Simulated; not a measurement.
Values are calculated unless marked as measured or tabulated.
All-electron atom: Sg in [Rn] 5f14 6d4 7s2. Code: a radial shooting solver on a logarithmic mesh with Libxc functionals. Model: Dirac Kohn-Sham, PBE, spin-unpolarised, spherical densities, finite nucleus; open shells fill j = l - 1/2 first; Fermi nuclear charge, rms radius 5.97 fm (estimated from 0.836 A^(1/3) + 0.57 fm).

X-ray form factor f0, the Fourier transform of the density (f0(0) = 106):

sin(theta)/lambda (1/angstrom)  f0 (electrons)
0.05                                   104.504
0.1                                    100.716
0.15                                    95.904
0.2                                     90.879
0.25                                    85.945
0.3                                     81.195
0.4                                     72.432
0.5                                     64.859
0.6                                     58.511
0.8                                     48.819
1                                       41.893
1.25                                    35.521
1.5                                     30.526
2                                       22.696

Cost: the calculation behind this took 0.21 s of wall time on one thread (processor not recorded).
